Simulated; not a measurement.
A nudged elastic band was laid between two geometries of BH$_{7}$N$_{2}$Si$_{2}$ (12 atoms, charge 0, multiplicity 1).

All numbers below come from an electronic-structure code, RKS PBE-D4/def2-SVP.

- movable images: 7
- climbing image: yes
- spring: 5.0 eV/Å²
- optimiser: quadratic models (default)
- start path: IDPP
- force threshold: 0.05 eV/Å
- iteration limit: 60
- end points: relaxed

First end point:

```xyz
12
Properties=species:S:1:pos:R:3
N -1.693 0.465 1.197
Si -0.065 -0.046 1.628
Si 1.124 -0.699 -0.296
B 0.227 -0.622 -2.051
N 0.865 0.522 -1.621
H -1.752 1.285 0.585
H -2.299 -0.267 0.813
H -0.176 -1.192 2.599
H 0.605 1.115 2.319
H 2.576 -1.101 -0.165
H -0.396 -0.988 -3.021
H 1.061 1.471 -1.954
```

Last end point:

```xyz
12
Properties=species:S:1:pos:R:3
N -1.707 0.512 0.930
Si -0.121 0.105 1.554
Si 1.030 -0.764 -0.292
B 0.317 -0.612 -2.123
N 1.125 0.408 -1.672
H -2.344 1.050 1.526
H -2.224 -0.227 0.446
H -0.047 -0.893 2.698
H 0.482 1.384 2.078
H 2.358 -1.414 0.017
H -0.288 -0.907 -3.128
H 1.496 1.304 -1.999
```

(1) What changes between the two ends?

(2) What energy profile does the band end with?

(3) What is the geometry of the highest image?

(4) What are the harmonic wavenumbers there?

Results:

(1) No bond is made or broken. The height of N1 over the plane of its neighbours goes from 0.32 to -0.27 Å.

(2) The forces met the threshold. The highest image is number 4 of 0 to 8, 1.9 kJ/mol above the first end and 3.5 kJ/mol above the last; the last end lies 1.7 kJ/mol below the first. A vibrational analysis at the climbing image gives one clearly imaginary mode, 250i cm⁻¹: a first-order saddle point.

| image | path coordinate (Å) | energy (kJ/mol) | height of N1 over the plane of its neighbours (Å) |
| --- | --- | --- | --- |
| 0 | 0.00 | 0.0 | 0.32 |
| 1 | 0.26 | 0.1 | 0.31 |
| 2 | 0.51 | 0.5 | 0.29 |
| 3 | 0.77 | 1.2 | 0.25 |
| 4 | 1.02 | 1.9 | 0.10 |
| 5 | 1.22 | 0.7 | -0.09 |
| 6 | 1.42 | -1.0 | -0.23 |
| 7 | 1.62 | -1.6 | -0.26 |
| 8 | 1.82 | -1.7 | -0.27 |

(3) 
```xyz
12
Properties=species:S:1:pos:R:3
N -1.713 0.427 1.071
Si -0.100 0.036 1.598
Si 1.082 -0.760 -0.269
B 0.274 -0.682 -2.067
N 1.008 0.409 -1.657
H -2.107 1.361 1.175
H -2.232 -0.155 0.414
H -0.040 -0.999 2.702
H 0.481 1.309 2.162
H 2.476 -1.294 -0.037
H -0.346 -1.033 -3.045
H 1.294 1.326 -2.011
```

(4) 250i, 63, 83, 144, 181, 269, 393, 471, 514, 588, 603, 623, 689, 744, 789, 800, 820, 833, 866, 918, 968, 1357, 1475, 2095, 2115, 2136, 2613, 3473, 3528, 3636 cm⁻¹.

The run took 86 s on 2 threads of AMD EPYC 7B13 (Zen 3), on a shared host, peak memory 0.18 GiB.
